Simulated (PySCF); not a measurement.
Job file and geometry (Å, from GFN2-xTB) of an NMR shielding run on SMILES [Si@@H](B)(CS[SiH3])SC, C₂H₁₁BS₂Si₂, GIAO PBE0/pcSseg-1 NMR shielding, non-relativistic, gas phase (PySCF); density fitting, a coarse starting grid and PySCF grid level 2 are the driver's defaults:

```
$ OMP_NUM_THREADS=1 python probes_run.py task.json out

{"job": {"kind": "nmr", "xc": "PBE0", "basis": "pcSseg-1"}, "charge": 0, "multiplicity": 1}
B     -1.049813    -0.494562     2.012053
Si    -0.688113    -0.783935     0.121131
C      1.002188    -0.189800    -0.526718
S      2.258330    -1.261133     0.261664
Si     4.039420    -0.292840    -0.428071
S     -2.116393     0.641996    -0.737110
C     -3.651825    -0.291168    -0.467270
H     -0.512861     0.363420     2.599528
H     -1.922249    -1.048525     2.562020
H     -0.971982    -2.026001    -0.620484
H      1.113666    -0.279481    -1.604660
H      1.209267     0.838665    -0.239476
H      4.011086     1.078654     0.070294
H      5.109359    -1.090166     0.140776
H      4.021773    -0.303663    -1.886929
H     -4.430941     0.214188    -1.028028
H     -3.531456    -1.306529    -0.829465
H     -3.898216    -0.292324     0.589087
```

Question: What does the program print?

Answer: 
```
coarse grid: 16576 points
cycle   1  E = -1482.2407984103  dE =  2.755e-01  |g| = 3.102e-01  |ddm| = 3.844e+00
cycle   2  E = -1482.2462218526  dE = -5.423e-03  |g| = 2.932e-01  |ddm| = 8.134e-01
cycle   3  E = -1482.2695610923  dE = -2.334e-02  |g| = 4.765e-02  |ddm| = 4.238e-01
cycle   4  E = -1482.2701023444  dE = -5.413e-04  |g| = 1.821e-02  |ddm| = 7.976e-02
cycle   5  E = -1482.2701946888  dE = -9.234e-05  |g| = 5.815e-03  |ddm| = 2.781e-02
cycle   6  E = -1482.2702029564  dE = -8.268e-06  |g| = 1.434e-03  |ddm| = 8.118e-03
final grid: 140064 points
cycle   7  E = -1482.3137124588  dE = -2.834e-05  |g| = 8.617e-03  |ddm| = 2.785e-02
cycle   8  E = -1482.3137003879  dE =  1.207e-05  |g| = 1.092e-02  |ddm| = 1.699e-02
cycle   9  E = -1482.3137308606  dE = -3.047e-05  |g| = 6.092e-04  |ddm| = 1.030e-02
cycle  10  E = -1482.3137309600  dE = -9.939e-08  |g| = 1.926e-04  |ddm| = 1.034e-03
cycle  11  E = -1482.3137309698  dE = -9.892e-09  |g| = 5.750e-05  |ddm| = 3.204e-04
cycle  12  E = -1482.3137309708  dE = -9.591e-10  |g| = 1.689e-05  |ddm| = 9.082e-05
converged SCF energy = -1482.3137309708

GIAO shielding tensors (ppm)
atom      isotropic    diamagn.    paramagn.     s11        s22        s33       span
  0 B        6.598     198.715    -192.116    -87.532    -42.207    149.534    237.067
  1 Si     370.336     881.725    -511.389    348.923    368.072    394.014     45.092
  2 C      171.617     259.110     -87.493    162.965    164.056    187.829     24.864
  3 S      727.032    1058.880    -331.848    610.800    641.264    929.031    318.232
  4 Si     396.086     879.909    -483.823    346.161    382.804    459.292    113.131
  5 S      730.790    1060.710    -329.920    551.544    646.170    994.655    443.111
  6 C      171.501     251.291     -79.790    158.952    164.486    191.065     32.114
  7 H       22.388      30.951      -8.563     10.949     27.547     28.668     17.718
  8 H       22.973      30.489      -7.516     13.194     26.342     29.383     16.189
  9 H       26.438      30.274      -3.836     22.560     26.223     30.532      7.972
 10 H       29.660      34.645      -4.985     23.333     29.794     35.853     12.520
 11 H       30.064      36.090      -6.026     23.603     30.818     35.770     12.167
 12 H       27.070      29.267      -2.197     22.918     25.555     32.736      9.818
 13 H       27.075      28.305      -1.229     23.255     24.461     33.510     10.256
 14 H       27.087      28.902      -1.815     23.079     25.357     32.823      9.744
 15 H       29.776      28.259       1.516     23.799     26.677     38.851     15.052
 16 H       29.654      29.713      -0.059     24.148     28.221     36.593     12.445
 17 H       29.646      29.502       0.144     22.820     28.246     37.871     15.051
```

Size and cost of the density-fitted run: 202 basis functions, 74 s wall time on 1 thread of an Arm Neoverse N1, shared host; peak memory 0.92 GiB.
